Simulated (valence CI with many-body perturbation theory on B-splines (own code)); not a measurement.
Questions on Bh XCIV

Computed by configuration interaction combined with many-body perturbation theory (CI+MBPT): four valence electrons over a frozen Dirac-Fock core [Ne], radial functions for each j: 11 s, 11 p, 9 d, 7 f, 5 g, 2 h, 1 i, with the one-electron correlation potential Σ1 (screened to all orders), the two-electron term Σ2, the three-electron term Σ3, Breit, model QED; selected single and double excitations, second order for the rest (own B-spline code, finite nucleus).

No measured spectrum was set against this ion. As an estimate, large intervals hold to a few tenths of a per cent, small ones and those within an open d or f shell to about a per cent.

Levels are named by their leading jj configuration (3d3/2^4 stands for four electrons in 3d with j = 3/2), which in mixed levels can hold well under half, so a name can repeat and another be missing.

Rates and lifetimes use the calculated energies. Strong lines usually hold to 10 to 20 %, long lifetimes can be off by a factor of two.

**Question.** What is the ground level?

**Answer.** (3s^2 3p1/2^2) J=0, composition 67 % 3s2 3p2 3P + 33 % 3s2 3p2 1S.

**Question.** Name the longest-lived excited levels whose lifetime is computed, and their main decay.

**Answer.** (3s^2 3p1/2 3p3/2) J=2 at 18658 × 10³ cm⁻¹ lives 139 ps, mostly by E2 to (3s^2 3p1/2^2) J=0; (3s^2 3p1/2 3d3/2) J=2 at 21395 × 10³ cm⁻¹ lives 31.6 ps, mostly by E1 to (3s^2 3p1/2 3p3/2) J=2.

**Question.** How well does LS coupling describe the low levels?

**Answer.** Among the lowest 20 levels the leading LS term, summed over configurations, holds 58 % on average. For single configurations the figures are 53 % in LS and 90 % in jj coupling. Terms mix most in the J = 2 level at 27982 × 10³ cm⁻¹, where the leading one holds 27 %.

**Question.** What are the static dipole polarisabilities of the lowest levels?

**Answer.** (3s^2 3p1/2^2) J=0 0.000207 bohr³, of which the core gives 7.76e-06.

**Question.** What is the ionisation energy?

**Answer.** 17022 eV; NIST lists 17000 ± 400 eV (theoretical).

**Question.** Where does the other parity begin?

**Answer.** At (3s 3p1/2^2 3p3/2) J=2, 21100 × 10³ cm⁻¹.

Cost: the run behind this needed 3.2 min on one thread of Arm Neoverse V2. The host was shared with other jobs.
